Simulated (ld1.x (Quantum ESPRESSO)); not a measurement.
Building the PAW potential for oxygen (O) (LDA (PZ), non-relativistic).

Input for ld1.x (Quantum ESPRESSO) 7.5:

```
&input
   title='O', zed=8., rel=0, dft='PZ', iswitch=3,
   config='[He] 2s2 2p1 3d-2',
   nld=3, rlderiv=2.25, eminld=-8.0, emaxld=5.0, deld=0.04
 /
 &inputp
   pseudotype=3, lpaw=.true., tm=.true., lloc=-1, rcloc=0.85,
   nlcc=.true., new_core_ps=.true., rcore=0.60,
   which_augfun='PSQ', rmatch_augfun_nc=.true.,
   file_pseudopw='O.UPF', file_wfcaegen='ae.wfc', file_wfcncgen='nc.wfc', file_beta='beta', file_chi='chi', file_wfcusgen='us.wfc'
 /
6
2S  1  0   2.00   0.00  0.70  0.95  0.0
2S  1  0   0.00  -4.20  0.70  0.95  0.0
2P  2  1   1.00   0.00  1.45  1.90  0.0
2P  2  1   0.00  -2.20  1.45  1.90  0.0
3D  3  2  -2.00   0.05  1.85  2.05  0.0
3D  3  2  -2.00   2.40  1.85  2.05  0.0
 &test
   configts(1)='2s2 2p1'
 /
```

Command:

```bash
ld1.x < O.in > O.out
```

Output (shortened: banner, matrices, multipoles, cross overlaps and the repeated all-electron block are left out):

```
Program LD1 v.7.5
     --------------------------- All-electron run ----------------------------

     O

     atomic number is  8.00
     dft =PZ   lsd =0 sic =0 latt =0  beta=0.20 tr2=1.0E-14
     Exchange-correlation= PZ
                           (   1   1   0   0   0   0   0)
     mesh =1095 r(mesh) =  99.04343 a.u. xmin = -7.00 dx = 0.01250
     1 Ry =  13.60569312 eV

     n l     nl                  e(Ry)          e(Ha)          e(eV)
     1 0     1S 1( 2.00)       -42.8088       -21.4044      -582.4438
     2 0     2S 1( 2.00)        -5.8085        -2.9043       -79.0289
     2 1     2P 1( 1.00)        -4.7801        -2.3901       -65.0367

     final scf error:  1.0E-15 reached in  23 iterations

     Etot =    -141.274634 Ry,     -70.637317 Ha,   -1922.139321 eV

     Ekin =     140.777146 Ry,      70.388573 Ha,    1915.370652 eV
     Encl =    -312.958882 Ry,    -156.479441 Ha,   -4258.022505 eV
     Eh   =      43.187557 Ry,      21.593779 Ha,     587.596654 eV
     Exc  =     -12.280456 Ry,      -6.140228 Ha,    -167.084121 eV

     normalization and overlap integrals

     s(1S/1S) =  1.000000  <r> =   0.2004  <r2> =    0.0542  r(max) =   0.1298
     s(2S/2S) =  1.000000  <r> =   0.9817  <r2> =    1.1375  r(max) =   0.8050
     s(2P/2P) =  1.000000  <r> =   0.9181  <r2> =    1.0374  r(max) =   0.7016

     ------------------------ End of All-electron run ------------------------

     --------------------- Generating PAW atomic setup --------------------

      Generating local potential from pseudized AE potential:
      Matching radius rcloc =   0.8500

      Local pseudo, rcloc= 0.857 Estimated cut-off energy=    30.94 Ry

      Computing core charge for nlcc:

       r > 0.60 : true rho core
      Core charge pseudized with two Bessel functions
      Integrated core pseudo-charge :   0.38
      Wfc-us  2S rcutus= 0.947  Estimated cut-off energy=    51.57 Ry
      Wfc-us  2S rcutus= 0.947  Estimated cut-off energy=    55.20 Ry
      Wfc-us  2P rcutus= 1.907  Estimated cut-off energy=    23.52 Ry
      Wfc-us  2P rcutus= 1.907  Estimated cut-off energy=    45.27 Ry
      Wfc-us  3D rcutus= 2.056  Estimated cut-off energy=    29.71 Ry
      Wfc-us  3D rcutus= 2.056  Estimated cut-off energy=    46.77 Ry

     Required augmentation: PSQ   radius:    2.050000

     Q pseudized with Bessel functions
     Expected ecutrho=     634.6078 due to l1=  0   l2=  2

     Estimated PAW energy =  -32.485079 Ryd

     ------------------- End of pseudopotential generation -------------------

     Computing logarithmic derivative in   2.25766
     Computing logarithmic derivative in   2.25766
     Computing the partial wave expansion
     R is outside the sphere for l=    0 j= 0.00
     R is outside the sphere for l=    0 j= 0.00
     R is outside the sphere for l=    1 j= 0.00
     R is outside the sphere for l=    1 j= 0.00
     R is outside the sphere for l=    2 j= 0.00
     R is outside the sphere for l=    2 j= 0.00

     ---------------------- Testing the pseudopotential ----------------------

     O

     atomic number is  8.00   valence charge is  6.00
     dft = SLA  PZ   NOGX NOGC   lsd =0 sic =0 latt =0  beta=0.20 tr2=1.0E-14
     mesh =1095 r(mesh) =  99.04343 xmin = -7.00 dx = 0.01250

     n l     nl             e AE (Ry)        e PS (Ry)    De AE-PS (Ry)
     1 0     2S   1( 2.00)       -5.80851       -5.80851        0.00000
     2 1     2P   1( 1.00)       -4.78011       -4.78011       -0.00000

     eps = 1.4E-18  iter =  1

     Etot =    -141.274634 Ry,     -70.637317 Ha,   -1922.139321 eV
     Etotps =   -32.485079 Ry,     -16.242539 Ha,    -441.982010 eV

     Ekin =      25.430514 Ry,      12.715257 Ha,     345.999775 eV
     Encl =     -54.120321 Ry,     -27.060161 Ha,    -736.344481 eV
     Ehrt =       8.485185 Ry,       4.242592 Ha,     115.446818 eV
     Ecxc =     -12.280456 Ry,      -6.140228 Ha,    -167.084121 eV
     (Ecc =      -0.548628 Ry,      -0.274314 Ha,      -7.464458 eV)

     ---------------------- End of pseudopotential test ----------------------
```

The ghost test of this file was not conclusive. Its overlap operator is not positive definite in a basis up to 400 Ry (lowest eigenvalue p -5.42, d -1.71), so the file is unfit for use: the generalised eigenproblem breaks down once the basis is large enough, and its test numbers describe a broken file.

Generation and configuration tests took about 1.4 s on one core of a shared server CPU.
